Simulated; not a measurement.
Consider the redistribution: `[MgH][Cl]` + `C[S][Zn][SH]` → `[SH][Mg][Cl]` + `C[S][ZnH]`.

Calculated with an electronic-structure code (gas phase, PBE0-D4/def2-TZVP geometries, no zero-point term in ΔE). CCSD(T)/CBS adds triple-zeta CCSD(T) − MP2 to the extrapolated MP2 energy (def2 sets, frozen cores). DFT in def2-TZVPP. For Mg outer-core shells are correlated without core-valence functions, which leaves a few kJ/mol of doubt a bond. Scalar relativity is left out up to krypton. One conformer a species, not always the lowest.

```tsv
level	ΔE (kJ/mol)
BHLYP-D4	-30.4
CAM-B3LYP-D4	-31.3
RPA@PBE/def2-TZVPP	-33.6
MP2/def2-QZVPP	-31.9
```

(1) What does CCSD(T)/CBS give? (An estimate is asked.)

Largest T1 diagnostic among the species: 0.014.

Answers

(1) The calculation gave: -29.6 kJ/mol. The listed levels differ from it by -0.8, -1.7, -4.0, -2.3 kJ/mol.

Leaving LDA and LC-ωPBE aside and taking each functional with its dispersion term where it has one, the values, not all of them listed here, spread over 11.4 kJ/mol, from r2SCAN-D4 to B97M-V. LDA lies +3.2 kJ/mol from PBE without D4. At CCSD(T), def2-SVP lies −10.8 kJ/mol from the extrapolated value and def2-TZVPP −3.5 kJ/mol.

Wall-clock times of runs on species here (3 to 8 atoms): CCSD(T)/def2-SVP single point (2 runs), 0.25 to 0.4 s each on 2 threads; PBE0-D4/def2-TZVP vibrational analysis (4 runs), 3.8 to 87 s each on 2 to 4 threads. The processor was Arm Neoverse V2 (where recorded). Some hosts were shared, so the times are rough. The program was a development build.
